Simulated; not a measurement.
Consider the ligand exchange at the Hf–I bond: `[Cl][Hf]([Cl])([Cl])[I]` + `CC(C)N` → `CC(C)[NH][Hf]([Cl])([Cl])[Cl]` + HI.

Isolated molecules relaxed with PBE0-D4/def2-TZVP; ΔE leaves out vibrations. CBS: MP2 limit from def2 TZ/QZ plus the TZ coupled-cluster correction, frozen cores. Functionals use def2-TZVPP. HSE06 is defined as in plane-wave codes. Elements past krypton have def2 core potentials. For Hf, I outer-core shells are correlated without core-valence functions, which leaves a few kJ/mol of doubt a bond. One conformer a species, not always the lowest.

`[Cl][Hf]([Cl])([Cl])[I]`:

Z-matrix (Å, degrees):
```
Hf
Cl 1 2.315
Cl 1 2.315 2 109.3
I 1 2.686 2 109.6 3 120.2
Cl 1 2.315 2 109.3 3 -119.6
```

`CC(C)N`:

Cartesian coordinates in Å:
```
C -0.979 0.985 0.008
C 0.227 0.104 -0.260
C 0.832 -0.414 1.032
N -0.190 -1.032 -1.073
H -1.411 1.358 -0.926
H -1.751 0.415 0.532
H -0.705 1.849 0.617
H 0.990 0.721 -0.766
H 1.157 0.411 1.670
H 1.703 -1.045 0.834
H 0.098 -1.012 1.577
H -0.574 -0.716 -1.956
H 0.603 -1.624 -1.290
```

`CC(C)[NH][Hf]([Cl])([Cl])[Cl]`:

Cartesian coordinates in Å:
```
C 0.158 1.486 -0.176
C 0.868 0.214 0.251
C 1.796 -0.297 -0.840
N -0.113 -0.804 0.615
Hf -2.104 -0.858 0.585
Cl -2.955 0.791 2.023
Cl -2.865 -0.471 -1.603
Cl -2.645 -3.010 1.319
H -0.486 1.870 0.620
H -0.448 1.310 -1.071
H 0.881 2.266 -0.419
H 1.471 0.444 1.140
H 2.558 0.449 -1.080
H 2.308 -1.210 -0.527
H 1.229 -0.519 -1.747
H 0.347 -1.660 0.911
```

HI:

Z-matrix (Å, degrees):
```
I
H 1 1.610
```

```tsv
level	ΔE (kJ/mol)
BLYP-D4	53.0
r2SCAN0-D4	66.4
HSE06-D4	65.5
PBE-QIDH	70.1
HF/def2-SVP	64.0
MP2/def2-TZVPP	64.4
SCS-MP2/def2-TZVPP	61.1
CCSD/def2-TZVPP	55.9
```

Question: What does CCSD(T)/CBS give? (Estimate.)

Answer: The calculation gave: +63.0 kJ/mol. The listed levels differ from it by -10.0, 3.4, 2.5, 7.1, 1.0, 1.4, -1.9, -7.1 kJ/mol.

Largest T1 diagnostic among the species: 0.013.

The D4 term adds −9.5 kJ/mol with B3LYP and −6.1 kJ/mol with PBE0; it sums over pairs of atoms, weighted by their polarisabilities, and B3LYP, whose exchange is more repulsive, gets the larger term. From r2SCAN to r2SCAN0 (25 % exact exchange), in def2-TZVPP and without D4, ΔE moves by +3.8 kJ/mol.

B3LYP here is the variant with VWN-RPA as its local correlation; programs differ in this.

CCSD(T)/CBS has its own doubt, a few kJ/mol and more with outer-core shells, so smaller differences from it don't rank the levels.

Wall-clock times of runs on species here (2 to 16 atoms): BLYP-D4/def2-TZVPP single point (4 runs), 0.3 to 10 s each on 2 to 5 threads, plus one NVIDIA H100 GPU for one of the runs; r2SCAN0-D4/def2-TZVPP single point (4 runs), 0.6 to 10 s each on 2 to 5 threads, plus one NVIDIA H100 GPU for one of the runs; PBE0-D4/def2-TZVP relaxation (4 runs), 2 to 56 s each on 2 to 5 threads, plus one NVIDIA H100 GPU for one of the runs; PBE0-D4/def2-TZVP vibrational analysis (4 runs), 3.6 s to 3.8 min each on 2 to 5 threads, plus one NVIDIA H100 GPU for one of the runs. They ran on various AMD EPYC and Arm Neoverse processors (where recorded). Some hosts and some GPUs were shared with other jobs. The program was a development build.
